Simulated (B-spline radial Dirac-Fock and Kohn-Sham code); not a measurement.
Level of theory: ΔSCF Dirac-Fock with Breit, self-energy and vacuum polarisation, finite nucleus, configuration average; a B-spline atomic structure program. Free atoms and ions in their tabulated ground configurations, energies from the vacuum level.

Question: Order these levels by binding energy, lowest first.
A. Ru⁴⁺ 2s
B. Kr⁵⁺ 2s
C. Th³⁺ 3d5/2
D. P⁷⁺ 1s
E. Hs⁴⁺ 4d5/2
F. Er⁴⁺ 3p3/2

Answer: E (1393.2 eV), F (1878.3 eV), B (2010.7 eV), D (2363.2 eV), A (3297.2 eV), C (3361.5 eV).

Question: Order these levels by binding energy, lowest first.
A. Lr²⁺ 1s
B. Np 1s
C. Md⁺ 1s
D. Hs²⁺ 1s
E. Ac⁺ 1s
F. Cf⁵⁺ 1s

Answer: E (106767.0 eV), B (118669.8 eV), F (135010.3 eV), C (145533.1 eV), A (152979.6 eV), D (173057.6 eV).

Values without a named source are computed, but for edge energies of neutral atoms, which are taken from tables.
